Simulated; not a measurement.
Relative stability

Two relaxed structures of CH3NSSi, closed shell (PBE0-D4/def2-TZVP; forces vanish, vibrations not checked).

A:

S1  (-1.097, 0.656, -1.894)
C2  (-0.235, -0.118, -0.612)
N3  (0.227, -1.311, -0.543)
Si4  (0.576, -0.402, 0.948)
H5  (-1.235, 1.831, -1.263)
H6  (-0.192, -0.716, 2.170)
H7  (1.956, 0.060, 1.194)
(Å)

B:

```
7
angstrom
S 0.2855 -1.7078 -0.7295
C -0.3172 -0.0143 -0.7094
N -0.9455 0.6216 -1.5871
Si 0.5289 -0.3549 0.8825
H -1.1450 1.5705 -1.2731
H -0.2540 -0.5836 2.1174
H 1.8802 0.1871 1.1482
```

Computed with an electronic-structure code (basis: def2-TZVPP); correlated methods freeze the cores. B3LYP uses VWN-RPA correlation.

(1) Which structure is lower at CCSD(T), and by how much? (Judge from chemistry; the value comes from the calculation.)

No T1 diagnostic of these runs exceeds 0.017.

Answers

(1) By the calculation: B, by 0.567 eV (electronic energy, against the other). By their contacts, A is CH₃NSSi ([SH][C]1[N][SiH2]1) and B is CH₃NSSi ([NH][C]1[SiH2][S]1).

All methods give the same order:

| method | E(B) − E(A) (eV) |
| --- | --- |
| PBE-D4 | -0.696 |
| r2SCAN-D4 | -0.661 |
| PBE0-D4 | -0.674 |
| B3LYP-D4 | -0.615 |
| wB97M-V | -0.572 |
| HF | -0.492 |
| MP2 | -0.570 |
| CCSD | -0.549 |
| CCSD(T) | -0.567 |

Labels in which every atom is bracketed show which atoms are joined, not bond orders.

For scale, one of the runs: CCSD(T)/def2-TZVPP, 188 basis functions, launched by `dft run in.yaml --threads 2 --pin off --events-out ev --progress --plain --max-ram 4352MiB`. Hardware: 2 CPU threads of an AMD EPYC 9B45, shared host. Wall time 14 s; peak host memory 1.9 GiB.
